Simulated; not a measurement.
One reagent, a row of partners

Four-centre ligand exchange: HF meets different compounds of Si. Each row is one chosen step, not always the lowest open to these reactants.

Gas-phase electronic energies, without zero-point energy, by CCSD(T) at an estimated basis limit (MP2 extrapolated from triple and quadruple zeta, plus CCSD(T) − MP2 in triple zeta); the program, def2-TZVPP and QZVPP, frozen cores, core potentials past krypton, on PBE0-D4/def2-TZVP structures. Extrapolation: Hartree–Fock as exp(−7.88 √X), correlation as X^−2.97. All energies, in kcal/mol, count from the separated reactants, without counterpoise correction; the start and end structures are the complexes reached by relaxing down from the saddle, and deeper ones may exist. Brackets give SMILES, or, where every atom is bracketed, only which atoms are joined. Steps whose reference was doubtful or whose search ended elsewhere are left out.

| reactants | products | broken | formed | start structure | saddle | end structure |
| --- | --- | --- | --- | --- | --- | --- |
| CH₇NSi ([CH3][SiH2][NH2]) + HF | SiNH₄F ([NH2][SiH2][F]) + CH₄ | C–Si, F–H | C–H, F–Si | -10.80 | 30.66 | -39.48 |
| SiNH₃F₂ ([NH2][SiH]([F])[F]) + HF | SiHF₃ ([F][SiH]([F])[F]) + NH₃, still joined by a dative N–Si bond | F–H, N–Si | F–Si, H–N | -7.09 | 8.71 | -24.40 |
| SiNH₄Cl ([NH2][SiH2][Cl]) + HF | SiNH₄F ([NH2][SiH2][F]) + HCl | Cl–Si, F–H | Cl–H, F–Si | -5.21 | ? | -13.91 |
| SnSiH₆ ([SiH3][SnH3]) + HF | SnH₃F ([F][SnH3]) + SiH₄ | F–H, Si–Sn | F–Sn, H–Si | -1.69 | 36.98 | -6.83 |

Problem. What is the height of the saddle for SiNH₄Cl ([NH2][SiH2][Cl]) + HF? (An estimate is asked for; the value comes from the calculation.)

Solution. By the calculation: 24.26 kcal/mol relative to the separated reactants, between the members at 8.71 and 30.66; above its start structure the barrier is 24.26 − (-5.21) ≈ 29.48 kcal/mol.

The T1 diagnostic stays at or below 0.016. The filled d shells of Sn are correlated in sets not built for that, so values that involve them are less sure.

For scale, one of the runs: CCSD(T)/def2-TZVPP, 247 basis functions (an equivalent command: `dft run in.yaml --threads 4`). The run took 100 s on 4 CPU threads (shared host), with 5.2 GiB of host memory at its peak.

Hardware for the timed runs behind this: 4 threads of various Arm Neoverse and Intel Xeon processors (where recorded). Some machines were shared with other jobs. The program was a development build.
